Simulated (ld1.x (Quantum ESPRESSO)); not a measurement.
erbium (Er) TM: all-electron and pseudo phase curves

```
Element                 : erbium (Er)
Generator               : ld1.x (Quantum ESPRESSO) 7.5
Type                    : norm-conserving Troullier–Martins (Kleinman–Bylander form)
Functional              : LDA (PZ)
Relativity              : scalar-relativistic
Frozen core             : [Kr] 4d10
Valence charge          : 22
Reference configuration : 4f12 5s2 5p6 5d0 6s2 6p0
Partial waves           : 5s (bound): rc 2.10 bohr; 5p (bound): rc 1.60 bohr; 5d (bound, empty): rc 3.35 bohr; 4f (bound): rc 1.30 bohr
Local potential         : all-electron potential smoothed inside 2.60 bohr (lloc = -2)
Core correction         : a·sin(br)/r model core inside 0.60 bohr
```

Occupied shells without a wave of their own: 6s. They enter only through the test configuration that unscreens the potential, and ld1.x also counts them in the model core charge.

The phase is arctan(r·u′/u) with u = r·R(r), unwrapped; energies in Ry, scanned from -6 to 5 Ry. A pole is an energy at which the radial function vanishes at the test radius. The pseudo phase is shifted by a multiple of π to meet the all-electron one at the reference energy, and phase errors are pseudo minus all-electron; the curves can meet again beyond the range given. Levels narrower than the energy grid can be missing from the lists of poles.

```tsv
channel	radius (bohr)	reference energy (Ry)	poles, all-electron	poles, pseudo	unbroken range about the reference energy with phases within 0.05 rad	phase error 1 Ry above the reference energy (rad)
s	3.67	-3.82	0.71	0.75, 4.80	below -0.5	+0.000
p	3.67	-1.95	-1.93, 1.60	-1.93, 1.73	below -0.1	+0.002
d	3.67	-0.08	0.28, 3.31	0.28, 3.59	below 1.1	+0.019
f	3.67	-0.25	-0.24, 2.28	-0.24, 2.58	below 0.7	+0.068
```

ld1.x takes every shell without a wave as core, so the model core holds the 6s electrons as well and exchange and correlation see them twice. This cancels in the reference configuration, but the file is broken for other ones, and its errors say nothing about a proper core correction.

Phases in the p channel:

```csv
E (Ry),all-electron,pseudo
-6.00,1.456,1.456
-5.74,1.453,1.453
-5.48,1.450,1.450
-5.22,1.446,1.446
-4.96,1.443,1.443
-4.70,1.439,1.439
-4.44,1.435,1.435
-4.18,1.430,1.430
-3.92,1.425,1.425
-3.66,1.419,1.419
-3.40,1.412,1.412
-3.14,1.404,1.404
-2.88,1.395,1.395
-2.62,1.382,1.382
-2.36,1.364,1.364
-2.10,1.312,1.312
-1.84,-1.724,-1.724
-1.58,-1.785,-1.784
-1.32,-1.818,-1.817
-1.06,-1.857,-1.855
-0.80,-1.909,-1.907
-0.54,-1.994,-1.987
-0.28,-2.152,-2.135
-0.02,-2.539,-2.479
0.24,-3.479,-3.338
0.50,-4.190,-4.115
0.76,-4.454,-4.415
1.02,-4.577,-4.551
1.28,-4.651,-4.628
1.54,-4.702,-4.681
1.80,-4.743,-4.722
2.06,-4.780,-4.757
2.32,-4.819,-4.791
2.58,-4.863,-4.827
2.84,-4.922,-4.870
3.10,-5.015,-4.928
3.36,-5.199,-5.019
3.62,-5.713,-5.198
3.88,-6.840,-5.688
4.14,-7.385,-6.790
4.40,-7.574,-7.362
4.66,-7.666,-7.562
4.92,-7.721,-7.657
```

Time and hardware: the run behind this took 2.5 s (wall time) on one thread (processor not recorded).
